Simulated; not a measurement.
Reactions of AlClH₅NSi (`[SiH3][NH][AlH][Cl]`).

Computed with an electronic-structure code on PBE0-D4/def2-TZVP structures; ΔE is electronic, products minus reactants. CCSD(T)/CBS is the MP2 limit (def2-TZVPP, def2-QZVPP) plus CCSD(T) − MP2 in def2-TZVPP, frozen cores. This one scheme is used for every species. Functionals use def2-TZVPP. For Ge, Se outer-core shells are correlated without core-valence functions, which leaves a few kJ/mol of doubt a bond. Scalar relativity is left out up to krypton. Each species was taken in one conformer, which may not be the lowest. Close contacts that the SMILES don't draw, and that count in the energies: O···B 1.68 Å in `BCO`.

```csv
reaction,ωB97M-V (kJ/mol),CCSD(T)/CBS(def2) (kJ/mol)
`[SiH3][NH][AlH][Cl]` + H₂O → `[OH][AlH][Cl]` + `N[SiH3]`,-37,-32
`[SiH3][NH][AlH][Cl]` + `N[CH2][GeH3]` → `[SiH3]N[CH2][GeH3]` + `[NH2][AlH][Cl]`,5,6
`[SiH3][NH][AlH][Cl]` + `[CH3][AlH][O][SiH2]C` → `[CH3][AlH][O][SiH2][SiH3]` + `C[NH][AlH][Cl]`,149,146
`[SiH3][NH][AlH][Cl]` + `F[SiH2][SeH]` → `[SiH3][NH][AlH][SeH]` + `F[SiH2]Cl`,6,5
`[SiH3][NH][AlH][Cl]` + `OB(O)Cl` → `OB(Cl)O[SiH3]` + `[NH2][AlH][Cl]`,-37,-38
`[SiH3][NH][AlH][Cl]` + CH₃NH₂ → `C[NH][AlH][Cl]` + `N[SiH3]`,8,9
`[SiH3][NH][AlH][Cl]` + `O=C(O)[SeH]` → `O=C([SeH])O[SiH3]` + `[NH2][AlH][Cl]`,-28,-30
`[SiH3][NH][AlH][Cl]` + `C[SiH2]C` → `C[SiH](C)[AlH][Cl]` + `N[SiH3]`,115,112
`[SiH3][NH][AlH][Cl]` + `BCO` → `BC[O][AlH][Cl]` + `N[SiH3]`,-31,-30
`[SiH3][NH][AlH][Cl]` + `C[SiH](N)N` → `C[SiH](N)[AlH][Cl]` + `NN[SiH3]`,362,366
```

Largest T1 diagnostic: 0.014, for `O=C([SeH])O[SiH3]`.

Wall-clock times of runs on species here (3 to 14 atoms): PBE0-D4/def2-TZVPP single point (25 runs), 0.2 to 10 s each; PBE0-D4/def2-TZVP vibrational analysis (18 runs), 0.8 s to 4.2 min each. They ran on 2 to 4 threads of various AMD EPYC, Arm Neoverse and Intel Xeon processors (where recorded). Some hosts were shared, and the program was a development build.
